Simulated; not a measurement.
These are the eigenvalues of the occupied orbitals of an atom or ion with whole-number occupations (eV). All-electron calculation, Dirac Kohn-Sham, LB94 model potential, spin-unpolarised, spherical densities, finite nucleus; Fermi nuclear charge, rms radius of each element as measured or else 0.836 A^(1/3) + 0.57 fm. Program: a radial shooting solver on a logarithmic mesh with Libxc functionals.

orbital  eigenvalue
1s1/2     -150956.2
2s1/2     -30232.35
2p1/2     -29366.47
2p3/2     -22833.24
3s1/2     -8635.561
3p1/2     -8223.324
3p3/2     -6675.146
3d3/2     -6021.283
3d5/2     -5727.987
4s1/2     -3044.663
4p1/2     -2850.150
4p3/2     -2421.095
4d3/2     -2111.969
4d5/2     -2035.752
4f5/2     -1631.179
4f7/2     -1609.165
5s1/2     -1408.555
5p1/2     -1322.657
5p3/2     -1185.603
5d3/2     -1052.406

Which element is it, and in what charge state? The configuration may be excited. Open shells, if any, fill j = l - 1/2 first.

Answer. Z = 102, nobelium, charge +33: No33+ in [Xe] 4f14 5d1. The list shows which subshells hold electrons but not how many an open one holds; the 1s level, -5547.5 hartree, gives Z - s = 105.3 by -(Z - s)^2/2, which with screening and relativity narrows Z to a few neighbours, and the depths of the outer levels then fix element, charge and occupations together.

Cost: the calculation behind this needed 0.15 s (wall time) on one thread (processor not recorded).
